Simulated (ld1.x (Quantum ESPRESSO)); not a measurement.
# Pseudopotential generation for astatine: RRKJ, PBE, scalar-relativistic.

* Element: astatine
* Generator: ld1.x (Quantum ESPRESSO) 7.5
* Type: norm-conserving RRKJ (Kleinman–Bylander form)
* Functional: PBE
* Relativity: scalar-relativistic
* Frozen core: [Xe] 4f14 5d10
* Valence charge: 7
* Reference configuration: 6s2 6p3 (charge +2)
* Partial waves: 6s (bound): rc 1.30 bohr; 6d channel at -0.15 Ry: rc 1.60 bohr; 6p (bound): rc 1.70 bohr
* Local potential: the p channel
* Core correction: a·sin(br)/r model core, default radius (core density twice the valence density)
* rho0: 0.005

All-electron outer shells of the reference configuration (PBE, scalar-relativistic, ld1.x):

```
shell  level (eV)  outermost node (bohr)  outermost maximum (bohr)
   6s      -37.24                   0.93                      1.68
   6p      -23.07                   1.07                      2.08
```

(1) Does the generator finish with these settings?

Results:

(1) No. ld1.x (Quantum ESPRESSO) 7.5 stopped with "compute_chi: n is too large": the Bessel-function wave could not be built (negative determinant in compute_phi), and the routine for χ then failed on it.

The run behind this lasted 0.18 s of wall time on one thread (processor not recorded).
